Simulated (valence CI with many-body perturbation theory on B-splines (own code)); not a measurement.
## Mc³³⁺: one-electron terms

Calculated by configuration interaction combined with many-body perturbation theory (CI+MBPT): four valence electrons over a frozen Dirac-Fock core [Xe] 4f14 5d10, radial functions for each j: 8 s, 8 p, 9 d, 9 f, 6 g, 3 h, 2 i, with the one-electron correlation potential Σ1 (screened to all orders), the two-electron term Σ2, the three-electron term Σ3, Breit, model QED; selected single and double excitations, second order for the rest, scaled by the run's own slope (own B-spline code, finite nucleus).

The last digits are not significant, and no measured levels were compared; by estimate large intervals hold to a few tenths of a per cent, small ones and those within an open d or f shell to about a per cent. Core correlation moves these levels by up to 15000 cm⁻¹, and in measured spectra 5 to 20 % of such shifts remained as error; rates that hang on mixing are uncertain with them. The start configuration was taken from a lighter ion of the sequence.

These are the spectroscopic orbitals of the CI (the correlating ones are not listed), shaped by the core and the other valence electrons. h is the expectation value of the core's Dirac-Fock operator, without the valence repulsion; Σ1 is computed up to l = 3 at one energy for each symmetry, that of its lowest orbital but kept below the first core excitation, so for empty shells it is not the orbital's own correlation shift; Breit and QED include the response of the core.

| Orbital | h (hartree) | Σ1 (cm⁻¹) | Breit (cm⁻¹) | QED (cm⁻¹) | ⟨r⟩ (bohr) |
| --- | --- | --- | --- | --- | --- |
| 6s1/2 | -39.271 | -28609 | 9144 | 6713 | 0.7405 |
| 7s1/2 | -25.223 | -9556 | 4565 | 3336 | 1.152 |
| 8s1/2 | -17.662 | -4683 | 2563 | 1908 | 1.650 |
| 6p1/2 | -37.177 | -30459 | 13869 | 1455 | 0.7603 |
| 7p1/2 | -24.115 | -10075 | 7064 | 743 | 1.183 |
| 8p1/2 | -16.999 | -4960 | 3941 | 432 | 1.692 |
| 6p3/2 | -32.937 | -22555 | 4818 | 1418 | 0.8654 |
| 7p3/2 | -21.922 | -8536 | 2650 | 783 | 1.304 |
| 8p3/2 | -15.695 | -4373 | 1940 | 470 | 1.836 |
| 6d3/2 | -29.807 | -18117 | 3976 | -277 | 0.9096 |
| 7d3/2 | -20.175 | -7658 | 2238 | -148 | 1.373 |
| 8d3/2 | -14.622 | -4156 | 1384 | -89.0 | 1.926 |
| 6d5/2 | -29.115 | -16383 | 2481 | -40.0 | 0.9338 |
| 7d5/2 | -19.797 | -7127 | 1418 | -17.3 | 1.401 |
| 8d5/2 | -14.39 | -3917 | 915 | -9.1 | 1.958 |
| 5f5/2 | -40.501 | -26203 | 2072 | -1080 | 0.5563 |
| 6f5/2 | -25.294 | -13345 | 1109 | -396 | 0.9943 |
| 5f7/2 | -40.084 | -24739 | 77.9 | -760 | 0.5647 |
| 6f7/2 | -25.097 | -13153 | 295 | -269 | 1.004 |
| 5g7/2 | -31.584 |  | -1317 | -530 | 0.5945 |
| 5g9/2 | -31.518 |  | -2135 | -446 | 0.5978 |

Among the shells of the start configuration 5f2 6s2, Σ1 is largest in size for 6s1/2, where it is 0.33 % of h.

Lowest root of each symmetry, sizes in configuration state functions:

| J | Parity | Roots | Reference | Variational | Second order | Change by selected CI (cm⁻¹) | Change by second order (cm⁻¹) |
| --- | --- | --- | --- | --- | --- | --- | --- |
| 0 | even | 3 | 27 | 9257 | 50485 | -11509 | -4 |
| 1 | even | 4 | 50 | 20549 | 172408 | -7443 | -8 |
| 2 | even | 9 | 89 | 24745 | 315752 | -8925 | -20 |
| 3 | even | 8 | 86 | 23200 | 401959 | -7845 | -51 |
| 4 | even | 10 | 96 | 24366 | 447021 | -7197 | -33 |
| 5 | even | 8 | 72 | 22984 | 453009 | -6099 | -40 |
| 6 | even | 7 | 60 | 23547 | 424178 | -6594 | -45 |
| 7 | even | 5 | 33 | 23240 | 356989 | -6513 | -36 |
| 8 | even | 5 | 22 | 23573 | 292333 | -6572 | -12 |
| 9 | even | 2 | 7 | 16871 | 190061 | -6270 | -10 |
| 10 | even | 2 | 3 | 12348 | 164838 | -6603 | -7 |
| 1 | odd | 2 | 26 | 18343 | 267743 | -9364 | -13 |
| 2 | odd | 4 | 36 | 28638 | 408799 | -10115 | -15 |
| 3 | odd | 3 | 38 | 29235 | 506330 | -11279 | -34 |
| 4 | odd | 3 | 37 | 28978 | 451846 | -7077 | -17 |
| 5 | odd | 4 | 32 | 29023 | 566276 | -8669 | -22 |
| 6 | odd | 2 | 22 | 27166 | 394275 | -7373 | -30 |
| 7 | odd | 1 | 13 | 22303 | 328889 | -8086 | -38 |

Timing: the calculation behind this took 7.1 min of wall time on one thread of Intel Xeon at 2.3 GHz. The host was shared with other jobs.
